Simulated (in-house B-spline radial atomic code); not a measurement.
Whole-atom quantities along the 75-electron series, configuration 1s2 2s2 2p6 3s2 3p6 3d10 4s2 4p6 4d10 4f14 5s2 5p6 5d3/2(4) 5d5/2(3). Breit and QED terms are first order and not part of the total energy; the density at the nucleus is averaged over the nuclear charge. Computed with a radial B-spline atomic code at the basis-set limit: Dirac-Hartree-Fock, jj configuration that fills j = l - 1/2 first, finite nuclei.

For ions that NIST doesn't list, the configuration is carried over from the isoelectronic series.

```csv
ion,Z,E/Z² (Eh),Σ<r²> (bohr²),n(0)/Z³ (bohr⁻³),Lamb diamagnetic shielding (ppm),repulsion over attraction,Breit energy (eV),vacuum polarisation (eV)
Bk22+,97,-3.4028,11.704,8.9703,15064,0.12027,1207.19,-298.37
Cf23+,98,-3.4228,11.232,9.4297,15342.6,0.11888,1253.87,-317.84
Es24+,99,-3.443,10.789,9.942,15627.1,0.11748,1302.06,-338.72
Fm25+,100,-3.4633,10.373,10.455,15917,0.11609,1351.77,-360.9
Md26+,101,-3.4837,9.9806,11.036,16213.3,0.1147,1403.11,-384.73
No27+,102,-3.5043,9.6105,11.658,16516.2,0.1133,1456.11,-410.23
Lr28+,103,?,?,?,?,?,?,?
Rf29+,104,-3.546,8.9301,12.966,17141.8,0.11052,1567.26,-466.39
Db30+,105,-3.5671,8.6169,13.723,17466.2,0.10913,1625.6,-497.64
Sg31+,106,-3.5885,8.3197,14.534,17798.7,0.10773,1685.87,-531.14
Bh32+,107,-3.6101,8.0376,15.403,18139.6,0.10634,1748.15,-567.06
Hs33+,108,-3.632,7.7695,16.366,18490.1,0.10494,1812.54,-605.78
Mt34+,109,-3.654,7.5143,17.254,18847.9,0.10355,1878.93,-646.53
Ds35+,110,-3.6764,7.2713,18.253,19216.3,0.10215,1947.63,-690.53
Rg36+,111,-3.6991,7.0396,19.415,19596.8,0.10075,2018.79,-738.35
Cn37+,112,?,?,?,?,?,?,?
Fl39+,114,?,?,?,?,?,?,?
Mc40+,115,-3.7934,6.2124,24.832,21237.2,0.095115,2329.19,-967.86
Lv41+,116,-3.818,6.0275,26.425,21680.9,0.093699,2413.87,-1036.55
Ts42+,117,-3.843,5.8504,28.201,22141.1,0.092275,2501.78,-1111.1
Og43+,118,-3.8686,5.6805,30.118,22618,0.090845,2593.01,-1191.62
```

**Question.** Fill in the row of Lr28+.

**Answer.** E/Z² (Eh): -3.5251; Σ<r²> (bohr²): 9.2609; n(0)/Z³ (bohr⁻³): 12.26; Lamb diamagnetic shielding (ppm): 16825; repulsion over attraction: 0.11191; Breit energy (eV): 1510.76; vacuum polarisation (eV): -437.22.

**Question.** Fill in the row of Cn37+.

**Answer.** E/Z² (Eh): -3.7221; Σ<r²> (bohr²): 6.8185; n(0)/Z³ (bohr⁻³): 20.605; Lamb diamagnetic shielding (ppm): 19987.7; repulsion over attraction: 0.099347; Breit energy (eV): 2092.36; vacuum polarisation (eV): -789.41.

**Question.** Fill in the row of Fl39+.

**Answer.** E/Z² (Eh): -3.7692; Σ<r²> (bohr²): 6.4055; n(0)/Z³ (bohr⁻³): 23.278; Lamb diamagnetic shielding (ppm): 20806.6; repulsion over attraction: 0.096533; Breit energy (eV): 2247.39; vacuum polarisation (eV): -903.62.

**Question.** With what power of Z does the column «vacuum polarisation (eV)» change over this range?

**Answer.** A fit of the logarithm of its size against log Z from Z = 97 to 118 has slope 7.06.

Time and hardware: 21 timed runs behind this took 0.74 to 1.8 s of wall time each (median 1.1 s), on one thread (processor not recorded).
